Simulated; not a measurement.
Q: Charge is removed step by step from the 4s up level of neutral chromium, starting from [Ar] 3d5 4s(up 1, down 0). Code: a radial shooting solver on a logarithmic mesh with Libxc functionals. Model: non-relativistic Kohn-Sham, PBE, spin-polarised, spherical densities, point nucleus; open shells are filled with parallel spins first. At the starting occupation the eigenvalue is -4.363 eV. Estimate the energy to remove one whole electron from this level, the eigenvalue at the end, and how far E(n) bends from a straight line.

A: Delta-SCF 7.262 eV; final eigenvalue -10.285 eV; the deviation from the straight line is -0.741 eV at 0.5 electron removed, the largest on the grid computed. Slater's transition state (half an electron removed) gives 7.231 eV. Integrating minus the eigenvalue over the occupation (Janak's theorem) gives 7.262 eV. The mean slope of the eigenvalue, de/dn, is 5.92 eV per electron. Ionisation energy of Cr in the NIST Atomic Spectra Database: 6.767 eV (measured).

Timing: 9 timed runs behind this took 0.14 to 0.15 s of wall time each (median 0.15 s), on one thread (processor not recorded).
